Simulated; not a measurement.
Species: the thallium ion Tl+. Configuration: [Hg] (the NIST ground configuration).

Calculated with a radial shooting solver on a logarithmic mesh with Libxc functionals: scalar-relativistic Kohn-Sham, BLYP, spin-polarised, spherical densities, point nucleus.

Energy parts (Ry):
| part | energy |
|---|---|
| total | -40493.6089 |
| kinetic | 45627.9690 |
| electron-nucleus | -100960.3277 |
| Hartree | 15597.0705 |
| exchange-correlation | -758.3207 |

Orbitals (lengths in bohr, moments of r in powers of bohr; r(max) is where P^2 peaks):
| orbital | occ. | eigenvalue (Ry) | <r> | <1/r> | r(max) |
|---|---|---|---|---|---|
| 1s | 2 | -6295.459 | 0.01631 | 99.54 | 0.01003 |
| 2s | 2 | -1121.324 | 0.06873 | 23.36 | 0.05812 |
| 2p | 6 | -964.3460 | 0.06234 | 20.60 | 0.04832 |
| 3s | 2 | -268.0353 | 0.1775 | 8.656 | 0.1639 |
| 3p | 6 | -222.8697 | 0.1793 | 7.850 | 0.1638 |
| 3d | 10 | -176.1252 | 0.1624 | 7.374 | 0.1334 |
| 4s | 2 | -60.21281 | 0.3916 | 3.722 | 0.3688 |
| 4p | 6 | -45.41211 | 0.4176 | 3.349 | 0.3889 |
| 4d | 10 | -28.08151 | 0.4398 | 3.008 | 0.3954 |
| 5s | 2 | -10.15738 | 0.8765 | 1.552 | 0.8073 |
| 4f | 14 | -8.90302 | 0.4677 | 2.605 | 0.3578 |
| 5p | 6 | -6.11695 | 1.007 | 1.323 | 0.9040 |
| 5d | 10 | -1.65878 | 1.385 | 0.9507 | 1.115 |
| 6s | 2 | -1.19824 | 2.397 | 0.5305 | 2.050 |

The highest occupied level is 6s at -16.303 eV. For comparison, the ionisation energy in NIST's Atomic Spectra Database is 20.428 eV (measured). In exact Kohn-Sham theory the highest level is minus the ionisation energy, but local and semilocal functionals leave it too shallow, through self-interaction and a potential that decays too fast; potentials with the right tail come closer.

Beside tabulated values, note that scalar-relativistic runs lack spin-orbit coupling.

The calculation behind this needed 0.43 s of wall time on one thread (processor not recorded).
